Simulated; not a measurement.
Born–Oppenheimer molecular dynamics of BF$_{3}$H$_{2}$ (6 atoms, charge 0, multiplicity 1). It starts at the highest image of a converged band. Of that band: Neighbouring images differ by up to 1.4 eV, so the band resolves the path poorly. A vibrational analysis at the climbing image gives one clearly imaginary mode, 1169i cm⁻¹: a first-order saddle point.

Computed with RKS PBE0/def2-SVP.

- ensemble: NVE (velocity Verlet)
- time step: 0.5 fs
- steps asked: 200
- starting velocities drawn for: 300 K
- seed: 5150

Frames 5 fs apart, positions in Å, forces in eV/Å.

Velocities at 30 fs (Å/ps):

```
B -2.04 26.97 -3.51
F 1.67 3.73 2.48
F -6.37 -4.86 3.27
F 5.38 -4.79 0.46
H 13.48 -68.77 -39.97
H -4.45 -108.99 -39.49
```

```xyz
6
Properties=species:S:1:pos:R:3:forces:R:3 time_fs=30 energy_less_start_eV=-1.451 T=3109
B -0.006 0.092 0.211 1.57 -0.99 -8.23
F -0.001 0.167 1.406 0.22 0.65 7.39
F 1.137 0.036 -0.527 -1.04 0.28 1.06
F -1.111 0.003 -0.476 -0.75 0.17 -0.25
H 0.282 -2.387 -0.120 0.07 -0.02 -0.10
H -0.026 -2.412 0.570 -0.07 -0.09 0.13
6
Properties=species:S:1:pos:R:3:forces:R:3 time_fs=35 energy_less_start_eV=-1.636 T=3462
B 0.001 0.211 0.133 0.63 -2.06 1.83
F 0.009 0.190 1.452 0.06 0.86 -0.05
F 1.103 0.015 -0.507 1.43 0.69 -0.68
F -1.092 -0.019 -0.477 -2.13 0.52 -1.10
H 0.335 -2.739 -0.285 0.03 0.00 -0.03
H -0.033 -2.957 0.342 -0.02 -0.01 0.03
6
Properties=species:S:1:pos:R:3:forces:R:3 time_fs=40 energy_less_start_eV=-1.100 T=2428
B 0.017 0.286 0.079 -2.17 -2.77 5.74
F 0.019 0.224 1.505 -0.02 1.25 -3.27
F 1.086 0.001 -0.494 3.43 0.49 -1.84
F -1.097 -0.034 -0.490 -1.24 1.00 -0.62
H 0.380 -3.094 -0.428 -0.30 -0.29 0.38
H -0.031 -3.501 0.092 0.30 0.31 -0.38
6
Properties=species:S:1:pos:R:3:forces:R:3 time_fs=45 energy_less_start_eV=-1.357 T=2925
B -0.004 0.298 0.139 -0.21 -3.68 1.89
F 0.029 0.273 1.519 -0.28 1.07 -2.71
F 1.106 -0.004 -0.501 0.18 1.21 0.14
F -1.118 -0.037 -0.511 0.30 1.38 0.68
H 0.399 -3.475 -0.538 0.10 0.14 -0.08
H -0.001 -4.014 -0.192 -0.09 -0.12 0.08
6
Properties=species:S:1:pos:R:3:forces:R:3 time_fs=50 energy_less_start_eV=-1.459 T=3121
B -0.032 0.232 0.235 1.26 -2.72 -4.71
F 0.036 0.335 1.503 -0.39 0.63 1.06
F 1.130 0.004 -0.507 -2.02 1.05 1.81
F -1.135 -0.023 -0.523 1.15 1.03 1.84
H 0.409 -3.868 -0.644 -0.01 -0.02 0.00
H 0.037 -4.512 -0.480 0.01 0.03 0.00
6
Properties=species:S:1:pos:R:3:forces:R:3 time_fs=55 energy_less_start_eV=-1.648 T=3487
B -0.034 0.108 0.242 1.47 0.20 -3.59
F 0.037 0.406 1.496 -0.47 -0.15 0.44
F 1.131 0.024 -0.492 -1.82 -0.05 1.58
F -1.139 0.004 -0.513 0.81 0.01 1.57
H 0.406 -4.279 -0.740 -0.22 -0.51 -0.03
H 0.090 -4.988 -0.778 0.22 0.51 0.03
6
Properties=species:S:1:pos:R:3:forces:R:3 time_fs=60 energy_less_start_eV=-1.426 T=3058
B -0.007 -0.009 0.178 -0.38 3.73 2.61
F 0.033 0.473 1.491 -0.40 -1.84 -2.44
F 1.112 0.045 -0.460 0.94 -0.98 -0.49
F -1.134 0.031 -0.484 -0.17 -0.91 0.32
H 0.384 -4.735 -0.841 0.07 0.21 0.07
H 0.161 -5.418 -1.071 -0.07 -0.21 -0.07
6
Properties=species:S:1:pos:R:3:forces:R:3 time_fs=65 energy_less_start_eV=-1.095 T=2419
B 0.011 -0.049 0.164 -2.16 4.71 4.24
F 0.024 0.518 1.460 -0.20 -2.23 -2.05
F 1.104 0.053 -0.432 2.96 -1.20 -1.84
F -1.130 0.046 -0.451 -0.60 -1.29 -0.34
H 0.361 -5.203 -0.949 -0.01 -0.07 -0.04
H 0.234 -5.836 -1.356 0.01 0.07 0.04
6
Properties=species:S:1:pos:R:3:forces:R:3 time_fs=70 energy_less_start_eV=-1.475 T=3151
B -0.009 0.012 0.230 0.61 2.81 -1.33
F 0.013 0.537 1.405 -0.12 -0.44 2.00
F 1.128 0.047 -0.425 0.22 -1.21 -0.27
F -1.133 0.046 -0.421 -0.72 -1.16 -0.40
H 0.331 -5.696 -1.067 -0.01 -0.37 -0.39
H 0.314 -6.229 -1.632 0.01 0.37 0.39
6
Properties=species:S:1:pos:R:3:forces:R:3 time_fs=75 energy_less_start_eV=-1.357 T=2927
B -0.020 0.129 0.261 1.72 -1.11 -7.75
F 0.000 0.552 1.381 0.11 2.13 7.35
F 1.156 0.026 -0.422 -1.49 -0.42 0.73
F -1.145 0.032 -0.396 -0.35 -0.61 -0.33
H 0.301 -6.221 -1.222 -0.03 0.13 0.24
H 0.394 -6.591 -1.871 0.03 -0.13 -0.24
6
Properties=species:S:1:pos:R:3:forces:R:3 time_fs=80 energy_less_start_eV=-1.791 T=3762
B 0.004 0.234 0.158 0.40 -0.42 1.36
F -0.012 0.588 1.430 0.27 0.22 -0.23
F 1.168 -0.001 -0.411 -0.66 0.21 -0.26
F -1.162 0.010 -0.377 -0.01 -0.01 -0.88
H 0.274 -6.750 -1.387 0.04 -0.04 -0.14
H 0.470 -6.949 -2.100 -0.04 0.04 0.14
6
Properties=species:S:1:pos:R:3:forces:R:3 time_fs=85 energy_less_start_eV=-1.209 T=2640
B 0.033 0.325 0.071 -2.25 -1.20 5.59
F -0.020 0.629 1.484 0.54 -0.01 -3.82
F 1.173 -0.025 -0.404 0.41 0.44 -1.00
F -1.177 -0.012 -0.367 1.31 0.76 -0.77
H 0.253 -7.292 -1.581 0.19 0.00 -0.47
H 0.542 -7.294 -2.300 -0.19 0.00 0.47
```

Of the whole run (100 fs, mean temperature of the second half 3038 K): The conserved energy stayed within 0.24 meV per atom of its start (net change -0.0012 meV per atom), so the integration is sound. The kinetic energy rose, since the run started high on the potential surface and went downhill. It ends in pieces (BF3 + H2), so much of that is their flight and rotation, not heat. A run of 0.1 ps of so small a system gives no equilibrium averages. The orbitals stay closed-shell, which can raise the energy where a bond breaks towards radicals; this wasn't checked here.

The run took 4.2 min on 1 thread of Arm Neoverse V2, on a shared host, peak memory 0.11 GiB.
